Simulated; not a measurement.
Mt, 109 electrons, occupied as [Rn] 5f14 6d7 7s2 (a chosen configuration; the ground configuration is not known).

Method: scalar-relativistic Kohn-Sham, LDA (Slater exchange, Perdew-Wang correlation), spin-polarised, spherical densities, finite nucleus; open shells are filled with parallel spins first (spin-orbit coupling, left out, can overturn this in heavy ions); Fermi nuclear charge, rms radius 6.02 fm (estimated from 0.836 A^(1/3) + 0.57 fm); computed with a radial shooting solver on a logarithmic mesh with Libxc functionals.

Energy parts (hartree):
| part | energy |
|---|---|
| total | -43568.8219 |
| kinetic | 56325.5323 |
| electron-nucleus | -114940.4846 |
| Hartree | 15673.5863 |
| exchange-correlation | -627.4558 |

Orbitals (lengths in bohr, moments of r in powers of bohr; r(max) is where P^2 peaks):
orbital  occ.  eigenvalue (hartree)       <r^4>    r(max)      <r^2>   <1/r>
1s up       1             -6553.955   7.420e-08  0.005676  0.0001550   174.3
1s down     1             -6553.955   7.420e-08  0.005676  0.0001550   174.3
2s up       1             -1316.279   9.207e-06   0.03621   0.002262   41.18
2s down     1             -1316.276   9.207e-06   0.03621   0.002262   41.18
2p up       3             -1008.736  0.00001058   0.03306   0.002287   30.21
2p down     3             -1008.733  0.00001058   0.03306   0.002287   30.21
3s up       1             -349.8655   0.0003264    0.1043    0.01466   14.78
3s down     1             -349.8640   0.0003264    0.1043    0.01466   14.78
3p up       3             -267.4623   0.0004644    0.1120    0.01722   11.80
3p down     3             -267.4608   0.0004644    0.1120    0.01722   11.80
3d up       5             -214.3335   0.0003717   0.09254    0.01464   10.68
3d down     5             -214.3313   0.0003717   0.09254    0.01464   10.68
4s up       1             -98.13120    0.006137    0.2312    0.06564   6.476
4s down     1             -98.12859    0.006136    0.2312    0.06564   6.476
4p up       3             -71.42889    0.009668    0.2565    0.08182   5.343
4p down     3             -71.42635    0.009668    0.2565    0.08182   5.343
4d up       5             -51.21000     0.01177    0.2592    0.08822   4.791
4d down     5             -51.20710     0.01176    0.2592    0.08821   4.791
4f up       7             -31.98813     0.01093    0.2188    0.08043   4.439
4f down     7             -31.98539     0.01093    0.2188    0.08043   4.439
5s up       1             -24.59036     0.09083    0.4623     0.2558   3.060
5s down     1             -24.58475     0.09083    0.4622     0.2558   3.060
5p up       3             -15.75167      0.1634    0.5264     0.3404   2.525
5p down     3             -15.74630      0.1633    0.5264     0.3404   2.525
5d up       5              -8.49206      0.2893    0.5808     0.4430   2.146
5d down     5              -8.48601      0.2885    0.5808     0.4426   2.147
6s up       1              -4.14008       1.754    0.9316      1.114   1.357
6s down     1              -4.11496       1.734    0.9303      1.108   1.361
6p up       3              -1.88888       4.690     1.134      1.783   1.039
6p down     3              -1.84575       4.631     1.131      1.771   1.044
5f up       7              -1.84450      0.8774    0.6547     0.7077   1.678
5f down     7              -1.83202      0.8601    0.6544     0.7025   1.682
7s up       1              -0.32267       100.6     2.258      7.998  0.4770
7s down     1              -0.28451       116.0     2.289      8.501  0.4634
6d up       5              -0.24688       39.33     1.537      4.567  0.6603
6d down     2              -0.19625       46.87     1.534      4.848  0.6508

The highest occupied level is 6d down at -5.340 eV. Summed over all electrons, <r^2> = 81.69 bohr^2, which gives a Langevin (diamagnetic) susceptibility term of -64.7 x 10^-6 cm^3/mol. Spin moment in Bohr magnetons: 3. The spin density at the nucleus is 7.34 e/bohr^3 (1s -0.75, 2s -4.84, 3s 1.42, 4s 1.94, 5s -0.33, 6s -78.09, 7s 87.98). The density falls to 0.001 e/bohr^3 at r = 4.53 bohr.

Timing: the run behind this needed 0.36 s (wall time) on one thread (processor not recorded).
